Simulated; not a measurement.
Br II, 34 electrons, occupied as [Ar] 3d10 4s2 4p(up 2, down 2) (spins set by hand, not the high-spin state).

Method: non-relativistic Kohn-Sham, PBE, spin-polarised, spherical densities, point nucleus; computed with a radial shooting solver on a logarithmic mesh with Libxc functionals.

Energy parts (eV):
total: -70023.444
kinetic: 69982.936
electron-nucleus: -167060.368
Hartree: 29518.102
exchange-correlation: -2464.113

Orbitals (lengths in bohr, moments of r in powers of bohr; r(max) is where P^2 peaks):
| orbital | occ. | eigenvalue (eV) | r(max) |
|---|---|---|---|
| 1s | 2 | -13099.17 | 0.02885 |
| 2s | 2 | -1692.836 | 0.1630 |
| 2p | 6 | -1527.034 | 0.1291 |
| 3s | 2 | -240.8501 | 0.4938 |
| 3p | 6 | -182.8540 | 0.4853 |
| 3d | 10 | -79.5199 | 0.4304 |
| 4s | 2 | -29.6142 | 1.433 |
| 4p | 4 | -17.4821 | 1.634 |

The highest occupied level is 4p at -17.482 eV. The electron density at the nucleus is 2.96e+04 e/bohr^3.

Cost: the calculation behind this took 0.16 s of wall time on one thread (processor not recorded).
